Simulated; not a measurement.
A set of 12 reactions (substitution), with CCSD(T)/CBS values in kJ/mol:

```tsv
reaction	ΔE
`CO[Si]OC` + `[NH2][Sn][SH]` → `C[S][Sn][NH2]` + `CO[Si]O`	-48.3
`CCCBN` + `C[N](C)[Hf]([OH])([Cl])[N](C)C` → `CC[O][Hf]([Cl])([N](C)C)[N](C)C` + `CBN`	18.6
`CCCCCC(C)C` + `N[SiH](O)Br` → `CN[SiH](O)Br` + `CCCCCCC`	47.3
`CC(F)[SiH2][SiH3]` + CH₃NH₂ → `CNC(C)F` + `[SiH3][SiH3]`	-12.4
`CNCNC` + `C[SiH](O)[SiH3]` → `CO[SiH](C)[SiH3]` + `CNCN`	21.9
`C=C([SiH3])BN` + `BO` → `BOC(=C)[SiH3]` + `BN`	90.4
`C#C[SiH](F)CF` + H₂S → `C#CS` + `FC[SiH2]F`	88.2
`CCCCCC(C)C` + `[GaH2][SeH]` → `C[Se][GaH2]` + `CCCCCCC`	14.3
`CSC[SiH2]O` + `BC(=O)O` → `BC(=O)OC` + `O[SiH2]CS`	37.5
`BBC=C` + `NCF` → `C=CNCF` + `BB`	61.4
`NC(S)[SiH2]Cl` + `O[SiH3]` → `NC(S)O[SiH3]` + `[SiH3]Cl`	47.7
`CC(C)(C)C` + `[OH][Zn][SH]` → `C[S][Zn][OH]` + `CC(C)C`	36.7
```

Gas-phase electronic energies from the program, PBE0-D4/def2-TZVP geometries. CBS: MP2 limit from def2 TZ/QZ plus the TZ coupled-cluster correction, frozen cores. This one scheme is used for every species. Functionals use def2-TZVPP. B3LYP here is the variant with VWN-RPA as its local correlation; programs differ in this. Elements past krypton have def2 core potentials. For Br, Ga, Hf, Se, Sn outer-core shells are correlated without core-valence functions, which leaves a few kJ/mol of doubt a bond. Scalar relativity is left out up to krypton. One conformer a species, not always the lowest.

**Question.** Give the mean, mean absolute and largest difference (level minus CCSD(T)/CBS, kJ/mol) for: PBE-D4, r2SCAN-D4, PBE0-D4, ωB97M-V, B2PLYP, PBE, r2SCAN, B3LYP, MP2/def2-TZVPP, CCSD/def2-TZVPP, HF/def2-QZVPP, HF/CBS(def2), MP2/CBS(def2), CCSD/CBS(def2). (An estimate is asked.)

**Answer.** The calculation gave: 
```csv
level,mean,mean absolute,largest
PBE-D4,-5.0,6.0,-16.1
r2SCAN-D4,-3.9,4.6,-8.7
PBE0-D4,-3.1,4.2,-11.6
ωB97M-V,-1.8,3.0,-5.6
B2PLYP,-4.1,5.1,-7.3
PBE,-6.1,6.8,-18.0
r2SCAN,-4.3,4.9,-8.7
B3LYP,-6.7,8.6,-14.2
MP2/def2-TZVPP,0.8,2.4,4.6
CCSD/def2-TZVPP,-1.2,3.1,-7.1
HF/def2-QZVPP,-5.7,9.0,-20.1
HF/CBS(def2),-5.7,9.1,-20.1
MP2/CBS(def2),2.1,3.6,7.7
CCSD/CBS(def2),0.1,0.8,2.6
```

The largest T1 diagnostic in the set is 0.019, for `BC(=O)O` (customary mark 0.02).

CCSD(T)/CBS is a level of theory with its own doubt, and the functionals carry their triple-zeta basis error, so these figures describe this set and don't rank the functionals.

Wall-clock times of runs on species here (3 to 28 atoms): PBE-D4/def2-TZVPP single point (46 runs), 0.2 to 15 s each on 2 to 11 threads, plus one NVIDIA H100 GPU for 6 of the runs; B97M-V/def2-TZVPP single point (36 runs), 0.55 to 17 s each on 2 to 11 threads, plus one NVIDIA H100 GPU for 5 of the runs; PBE0-D4/def2-TZVP relaxation (46 runs), 0.6 s to 2.3 min each on 2 to 11 threads, plus one NVIDIA H100 GPU for 7 of the runs; PBE0-D4/def2-TZVP vibrational analysis (31 runs), 2.9 s to 3.4 min each on 2 to 4 threads. They ran on various AMD EPYC, Arm Neoverse and Intel Xeon processors (where recorded). Some hosts and some GPUs were shared with other jobs. The program was a development build.
